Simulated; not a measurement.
Ce3+, 55 electrons, occupied as [Xe] 4f1. Calculated with a radial shooting solver on a logarithmic mesh with Libxc functionals: Dirac Kohn-Sham, LDA (Slater exchange, Perdew-Zunger correlation), spin-unpolarised, spherical densities, finite nucleus; open shells fill j = l - 1/2 first; Fermi nuclear charge, rms radius 4.8771 fm.

Unscreened Slater integrals over Kohn-Sham orbitals (cm^-1). Large and small components are both included. Empty in this configuration: 4f7/2.

F0(4f5/2,4f5/2): 193490
F2(4f5/2,4f5/2): 90321
F4(4f5/2,4f5/2): 56321
F0(4f5/2,5p3/2): 133250
F2(4f5/2,5p3/2): 49833
G2(4f5/2,5p3/2): 28476
G4(4f5/2,5p3/2): 21699
F0(4f5/2,5p1/2): 137790
G2(4f5/2,5p1/2): 31583
F0(4f5/2,5s1/2): 148660
G3(4f5/2,5s1/2): 32523
F0(4f5/2,4f7/2): 192660
F2(4f5/2,4f7/2): 89914
F4(4f5/2,4f7/2): 56062
G2(4f5/2,4f7/2): 89788
G4(4f5/2,4f7/2): 55987
G6(4f5/2,4f7/2): 40177
F0(5p3/2,5p3/2): 113570
F2(5p3/2,5p3/2): 61481
F0(5p3/2,5p1/2): 115950
G2(5p3/2,5p1/2): 62338
F0(5p3/2,5s1/2): 121270
G1(5p3/2,5s1/2): 80651
F0(5p3/2,4f7/2): 132990
F2(5p3/2,4f7/2): 50028
G2(5p3/2,4f7/2): 28837
G4(5p3/2,4f7/2): 21932
F0(5p1/2,5p1/2): 118540
F0(5p1/2,5s1/2): 124370
G1(5p1/2,5s1/2): 85227
F0(5p1/2,4f7/2): 137510
G4(5p1/2,4f7/2): 24074
F0(5s1/2,5s1/2): 131410
F0(5s1/2,4f7/2): 148310
G3(5s1/2,4f7/2): 32800
F0(4f7/2,4f7/2): 191850
F2(4f7/2,4f7/2): 89517
F4(4f7/2,4f7/2): 55810
F6(4f7/2,4f7/2): 40048

Run time: the run behind this took 0.15 s of wall time on one thread of Arm Neoverse V2. The host was shared with other jobs.
